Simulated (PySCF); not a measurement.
This PySCF input asks for the NMR shieldings of `CC(=C)B(Br)COC`, C₅H₁₀BBrO; the geometry comes from GFN2-xTB.

```python
import basis_set_exchange as bse
import numpy as np
from pyscf import gto, dft
from pyscf.prop import nmr

atoms = """
C    -1.041353   -1.207534   -1.323110
C    -1.477018   -0.356830   -0.385084
C    -2.946218   -0.315465   -0.045518
B    -0.505879    0.586642    0.368608
Br   -1.192016    1.728881    1.703709
C     1.063632    0.737398    0.159006
O     1.656104   -0.090295   -0.823378
C     3.039079    0.114862   -0.954078
H    -0.000838   -1.263138   -1.586814
H    -1.715583   -1.868065   -1.847733
H    -3.513031   -0.994081   -0.678578
H    -3.341018    0.692450   -0.171585
H    -3.103940   -0.596624    0.995849
H     1.570786    0.563932    1.128604
H     1.286008    1.795409   -0.083689
H     3.566206   -0.114032   -0.019066
H     3.263318    1.150354   -1.240686
H     3.383002   -0.557547   -1.737633
"""
names = dict.fromkeys(["C", "B", "Br", "O", "H"], "pcSseg-1")
basis = {el: gto.basis.parse(bse.get_basis(n, elements=[el], fmt="nwchem")) for el, n in names.items()}
mol = gto.M(atom=atoms, basis=basis, charge=0, verbose=0)
mf = dft.RKS(mol, xc="PBE0")
mf.grids.level = 2
mf.grids.alignment = dft.numint.BLKSIZE   # the property module wants whole blocks of grid points
mf.conv_tol = 1e-9
mf.kernel()

calc = nmr.RKS(mf)   # GIAO
C = mf.mo_coeff
Co = C[:, mf.mo_occ > 0]
resp = mf.gen_response(singlet=True, hermi=2)
def vind(x):   # induced exchange potential for any number of trial vectors
    d = np.einsum("pi,xij,qj->xpq", C, 2 * x.reshape(-1, C.shape[1], Co.shape[1]), Co, optimize=True)
    return np.einsum("xpq,pi,qj->xij", resp(d - d.transpose(0, 2, 1)), C, Co, optimize=True).ravel()
mo1, _ = nmr.rhf.solve_mo1(calc, with_cphf=vind)
sigma = calc.kernel(mo1)
for i, s in enumerate(sigma):   # ppm
    w = np.linalg.eigvalsh((s + s.T) / 2)
    print("%2d %-2s iso %8.1f  s11 %8.1f  s22 %8.1f  s33 %8.1f" % (i, mol.atom_pure_symbol(i), w.mean(), *w))
```

Q: What are the results?

A: 
```
 0 C  iso     31.8  s11    -84.5  s22     29.3  s33    150.5
 1 C  iso     33.2  s11    -80.7  s22      8.7  s33    171.5
 2 C  iso    157.2  s11    137.8  s22    154.2  s33    179.4
 3 B  iso     31.6  s11    -12.9  s22     10.0  s33     97.6
 4 Br iso   2242.8  s11   1663.9  s22   2282.2  s33   2782.2
 5 C  iso    105.5  s11     70.4  s22     79.7  s33    166.4
 6 O  iso    319.8  s11    300.4  s22    321.3  s33    337.5
 7 C  iso    123.4  s11     93.0  s22     93.7  s33    183.4
 8 H  iso     24.1  s11     20.0  s22     24.0  s33     28.2
 9 H  iso     24.8  s11     21.5  s22     24.4  s33     28.5
10 H  iso     29.9  s11     25.8  s22     28.7  s33     35.3
11 H  iso     29.3  s11     24.4  s22     30.3  s33     33.1
12 H  iso     29.3  s11     24.7  s22     29.8  s33     33.4
13 H  iso     27.6  s11     23.0  s22     26.8  s33     33.0
14 H  iso     27.6  s11     23.0  s22     26.8  s33     33.0
15 H  iso     28.5  s11     25.0  s22     26.0  s33     34.4
16 H  iso     28.5  s11     25.1  s22     26.0  s33     34.4
17 H  iso     27.8  s11     23.6  s22     25.5  s33     34.4
```

These numbers come from an equivalent density-fitted implementation of the same equations, which agrees with the script to about 0.01 ppm for H and up to a few tenths of a ppm for heavy atoms, so last digits may differ.

Relativistic effects, spin–orbit coupling among them, are left out; they matter for Br and for the light atoms bonded to it.

Size and cost of the density-fitted run: 210 basis functions, 82 s wall time on 1 thread of an Arm Neoverse N1, shared host; peak memory 1 GiB.
